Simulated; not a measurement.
Relaxation of [TiCl3(OSiH3)]+ (intended: bonds 3 Cl–Ti, 3 H–Si, 1 O–Si, 1 O–Ti; every atom displaced at random, sigma 0.40 A). Method: PBE0/def2-TZVP, unrestricted.

Input:
```yaml
crystal:
  periodic: [false, false, false]
  atoms:
    - { symbol: Ti, position_ang: [-0.4646, 0.5372, 0.9545] }
    - { symbol: Cl, position_ang: [-0.5213, 3.1841, 1.0783] }
    - { symbol: Cl, position_ang: [-0.492, -0.0063, 2.6159] }
    - { symbol: Cl, position_ang: [-3.0374, 0.6679, 0.2392] }
    - { symbol: O, position_ang: [-0.2922, 0.7639, -0.652] }
    - { symbol: Si, position_ang: [1.287, -1.2535, -1.1922] }
    - { symbol: H, position_ang: [2.0323, -1.3341, 0.7677] }
    - { symbol: H, position_ang: [1.3698, -0.5075, -1.9086] }
    - { symbol: H, position_ang: [0.1184, -2.0517, -1.9029] }
basis:
  gaussian: { orbitals: def2-TZVP }
hamiltonian:
  xc: pbe0
total_charge: 1
magnetization:
  spin_polarized: true
  initial_magnetization: 1
relax:
  f_tol: 0.004
  max_steps: 150
  escape_saddle: false
```

Output:

```
[...]
integrals: 0.28 GiB planned
1821 factors; their error is unknown
mean field: 3.25 GiB planned
mean field evaluation 160: about -70633.1555 eV, gradient 1.1e-3 eV
mean field -70633.15549571 eV, -2595.7205875950 hartree, gradient 2.7e-5 eV, S^2 0.763747; 0 other end points of the search recorded, 0 dependent functions left out
the calculation of the forces begins
reference -70633.15553941 eV, -2595.7205892008 hartree; 49, 48 occupied and 193, 194 virtual orbitals, 1821 factors
relax step   8: F+E_penalty+E_count = -70633.15549571 eV  Δ(F+E_penalty+E_count) = -1.388e-1 eV  max|allowed force component| = 5.406e-1 eV/Å  Δτ_max = 0.1982 Å  (54 SCF iters, accepted)
these checks for a lower state are left out or cut short: starts, cluster_reference, orbital_swaps, neighbouring_geometries, increment
integrals: 0.28 GiB planned
1821 factors; their error is unknown
mean field: 3.25 GiB planned
mean field -70633.17248876 eV, -2595.7212120779 hartree, gradient 2.3e-5 eV, S^2 0.759439; 0 other end points of the search recorded, 0 dependent functions left out
the calculation of the forces begins
reference -70633.17253260 eV, -2595.7212136890 hartree; 49, 48 occupied and 193, 194 virtual orbitals, 1821 factors
relax step   9: F+E_penalty+E_count = -70633.17248876 eV  Δ(F+E_penalty+E_count) = -1.699e-2 eV  max|allowed force component| = 3.929e-1 eV/Å  Δτ_max = 0.1950 Å  (47 SCF iters, accepted)
these checks for a lower state are left out or cut short: starts, cluster_reference, orbital_swaps, neighbouring_geometries, increment
integrals: 0.27 GiB planned
1821 factors; their error is unknown
mean field: 3.25 GiB planned
mean field -70633.21827671 eV, -2595.7228947541 hartree, gradient 1.3e-5 eV, S^2 0.760367; 0 other end points of the search recorded, 0 dependent functions left out
the calculation of the forces begins
reference -70633.21832053 eV, -2595.7228963645 hartree; 49, 48 occupied and 193, 194 virtual orbitals, 1821 factors
relax step  10: F+E_penalty+E_count = -70633.21827671 eV  Δ(F+E_penalty+E_count) = -4.579e-2 eV  max|allowed force component| = 4.301e-1 eV/Å  Δτ_max = 0.1229 Å  (45 SCF iters, accepted)
these checks for a lower state are left out or cut short: starts, cluster_reference, orbital_swaps, neighbouring_geometries, increment
integrals: 0.27 GiB planned
1821 factors; their error is unknown
mean field: 3.24 GiB planned
mean field -70633.25012662 eV, -2595.7240652167 hartree, gradient 2.2e-5 eV, S^2 0.761883; 0 other end points of the search recorded, 0 dependent functions left out
the calculation of the forces begins
reference -70633.25017034 eV, -2595.7240668235 hartree; 49, 48 occupied and 193, 194 virtual orbitals, 1821 factors
relax step  11: F+E_penalty+E_count = -70633.25012662 eV  Δ(F+E_penalty+E_count) = -3.185e-2 eV  max|allowed force component| = 1.668e-1 eV/Å  Δτ_max = 0.1850 Å  (53 SCF iters, accepted)
these checks for a lower state are left out or cut short: starts, cluster_reference, orbital_swaps, neighbouring_geometries, increment
integrals: 0.27 GiB planned
1821 factors; their error is unknown
mean field: 3.24 GiB planned
mean field evaluation 192: about -70633.2592 eV, gradient 2.2e-5 eV
mean field -70633.25920949 eV, -2595.7243990061 hartree, gradient 2.3e-5 eV, S^2 0.761823; 0 other end points of the search recorded, 0 dependent functions left out
the calculation of the forces begins
reference -70633.25925318 eV, -2595.7244006116 hartree; 49, 48 occupied and 193, 194 virtual orbitals, 1821 factors
relax step  12: F+E_penalty+E_count = -70633.25920949 eV  Δ(F+E_penalty+E_count) = -9.083e-3 eV  max|allowed force component| = 1.164e-1 eV/Å  Δτ_max = 0.0962 Å  (47 SCF iters, accepted)
these checks for a lower state are left out or cut short: starts, cluster_reference, orbital_swaps, neighbouring_geometries, increment
integrals: 0.27 GiB planned
1821 factors; their error is unknown
mean field: 3.25 GiB planned
mean field -70633.26527839 eV, -2595.7246220342 hartree, gradient 1.7e-5 eV, S^2 0.761508; 0 other end points of the search recorded, 0 dependent functions left out
the calculation of the forces begins
reference -70633.26532201 eV, -2595.7246236370 hartree; 49, 48 occupied and 193, 194 virtual orbitals, 1821 factors
relax step  13: F+E_penalty+E_count = -70633.26527839 eV  Δ(F+E_penalty+E_count) = -6.069e-3 eV  max|allowed force component| = 9.447e-2 eV/Å  Δτ_max = 0.0817 Å  (45 SCF iters, accepted)
these checks for a lower state are left out or cut short: starts, cluster_reference, orbital_swaps, neighbouring_geometries, increment
integrals: 0.27 GiB planned
1821 factors; their error is unknown
mean field: 3.25 GiB planned
mean field -70633.26634521 eV, -2595.7246612392 hartree, gradient 1.4e-5 eV, S^2 0.761417; 0 other end points of the search recorded, 0 dependent functions left out
the calculation of the forces begins
reference -70633.26638880 eV, -2595.7246628410 hartree; 49, 48 occupied and 193, 194 virtual orbitals, 1821 factors
relax step  14: F+E_penalty+E_count = -70633.26634521 eV  Δ(F+E_penalty+E_count) = -1.067e-3 eV  max|allowed force component| = 1.308e-1 eV/Å  Δτ_max = 0.0716 Å  (45 SCF iters, accepted)
these checks for a lower state are left out or cut short: starts, cluster_reference, orbital_swaps, neighbouring_geometries, increment
integrals: 0.27 GiB planned
1821 factors; their error is unknown
mean field: 3.25 GiB planned
mean field -70633.26766440 eV, -2595.7247097182 hartree, gradient 1.4e-5 eV, S^2 0.761487; 0 other end points of the search recorded, 0 dependent functions left out
the calculation of the forces begins
reference -70633.26770797 eV, -2595.7247113194 hartree; 49, 48 occupied and 193, 194 virtual orbitals, 1821 factors
relax step  15: F+E_penalty+E_count = -70633.26766440 eV  Δ(F+E_penalty+E_count) = -1.319e-3 eV  max|allowed force component| = 7.391e-3 eV/Å  Δτ_max = 0.0119 Å  (46 SCF iters, accepted)
these checks for a lower state are left out or cut short: starts, cluster_reference, orbital_swaps, neighbouring_geometries, increment
integrals: 0.27 GiB planned
1821 factors; their error is unknown
mean field: 3.25 GiB planned
mean field -70633.26767203 eV, -2595.7247099988 hartree, gradient 1.4e-5 eV, S^2 0.761486; 0 other end points of the search recorded, 0 dependent functions left out
the calculation of the forces begins
reference -70633.26771561 eV, -2595.7247116002 hartree; 49, 48 occupied and 193, 194 virtual orbitals, 1821 factors
relax step  16: F+E_penalty+E_count = -70633.26767203 eV  Δ(F+E_penalty+E_count) = -7.636e-6 eV  max|allowed force component| = 1.284e-2 eV/Å  Δτ_max = 0.0058 Å  (39 SCF iters, accepted)
these checks for a lower state are left out or cut short: starts, cluster_reference, orbital_swaps, neighbouring_geometries, increment
integrals: 0.27 GiB planned
1821 factors; their error is unknown
mean field: 3.24 GiB planned
mean field evaluation 224: about -70633.2677 eV, gradient 6.3e-5 eV
mean field -70633.26768047 eV, -2595.7247103089 hartree, gradient 2.3e-5 eV, S^2 0.761484; 0 other end points of the search recorded, 0 dependent functions left out
the calculation of the forces begins
reference -70633.26772404 eV, -2595.7247119102 hartree; 49, 48 occupied and 193, 194 virtual orbitals, 1821 factors
relax step  17: F+E_penalty+E_count = -70633.26768047 eV  Δ(F+E_penalty+E_count) = -8.438e-6 eV  max|allowed force component| = 1.971e-3 eV/Å  Δτ_max = 0.0019 Å  (36 SCF iters, accepted)
integrals: 0.27 GiB planned
1821 factors; their error is unknown
mean field: 3.24 GiB planned
mean field evaluation 256: about -70633.1298 eV, gradient 1.6e0 eV
mean field -70633.26768047 eV, -2595.7247103089 hartree, gradient 2.3e-5 eV, S^2 0.761484; 3 other end points of the search recorded, 0 dependent functions left out
the calculation of the forces begins
reference -70633.26772404 eV, -2595.7247119102 hartree; 49, 48 occupied and 193, 194 virtual orbitals, 1821 factors
Total energy: -70633.26772404 eV, -2595.7247119102 hartree
Atom 0 at    -0.835518     0.740283     1.038331 Å, force     0.000192     0.000239    -0.001971 eV/Å
Atom 1 at    -0.903198     2.986492     0.713710 Å, force    -0.000060    -0.000383    -0.000119 eV/Å
Atom 2 at    -0.615480     0.042306     3.040627 Å, force     0.000221    -0.000353     0.001348 eV/Å
Atom 3 at    -2.931477     1.248632     0.327581 Å, force     0.000388    -0.000173     0.000135 eV/Å
Atom 4 at     0.112869    -0.112994    -0.078820 Å, force    -0.000252     0.000190     0.000174 eV/Å
Atom 5 at     1.130189    -1.071233    -1.094703 Å, force    -0.000135     0.000190     0.000002 eV/Å
Atom 6 at     2.096061    -1.705036    -0.177765 Å, force    -0.000369     0.000045    -0.000009 eV/Å
Atom 7 at     1.738407    -0.104360    -2.027719 Å, force    -0.000054    -0.000085     0.000367 eV/Å
Atom 8 at     0.208149    -2.024089    -1.741342 Å, force     0.000068     0.000330     0.000074 eV/Å
Dipole moment:     0.195104    -0.153114    -0.342601 e Å
```

Vibrations at the relaxed geometry, end of the output:

```
Atom 0 at    -0.835518     0.740283     1.038331 Å, force     0.000274     0.000188    -0.001832 eV/Å
Atom 1 at    -0.903198     2.986492     0.713710 Å, force    -0.000142    -0.000405    -0.000140 eV/Å
Atom 2 at    -0.615480     0.042306     3.040627 Å, force     0.000253    -0.000358     0.001312 eV/Å
Atom 3 at    -2.931477     1.248631     0.327581 Å, force     0.000324    -0.000062     0.000099 eV/Å
Atom 4 at     0.112869    -0.112994    -0.078820 Å, force    -0.000242     0.000152     0.000093 eV/Å
Atom 5 at     1.130189    -1.071233    -1.094703 Å, force    -0.000134     0.000221     0.000011 eV/Å
Atom 6 at     2.096061    -1.705036    -0.177765 Å, force    -0.000364     0.000034     0.000005 eV/Å
Atom 7 at     1.738407    -0.104360    -2.027719 Å, force    -0.000035    -0.000094     0.000365 eV/Å
Atom 8 at     0.208149    -2.024089    -1.741342 Å, force     0.000065     0.000325     0.000087 eV/Å
Dipole moment:     0.195103    -0.153113    -0.342600 e Å
Vibrations: 10.64 47.29 51.73 77.68 101.11 162.00 170.64 212.06 329.75 359.23 503.17 551.45 684.04 685.91 895.67 934.08 936.40 1056.87 2274.74 2303.15 2304.75 cm⁻¹, zero-point energy 0.908330 eV
```

Outcome: it relaxes to Cl3Ti–O–SiH3 with the intended bonds (Ti1 and Si6 are linked only through the bridging O); very flat minimum (lowest mode 11 cm⁻¹; its symmetry is not resolved). The multiplicity was held at 2; other spin states were not compared, and one may lie lower. <S²> = 0.76. Bonds are judged by distance (1.2 times the sum of covalent radii, 1.32 for bridging hydrogen, 1.5 where pieces are held stiffly; atoms across a flat four-ring of two O, N, S or halogen bridges, and doubly bridged s-block atoms, are not joined). Atom labels in these lines count from 1, the log counts from 0.
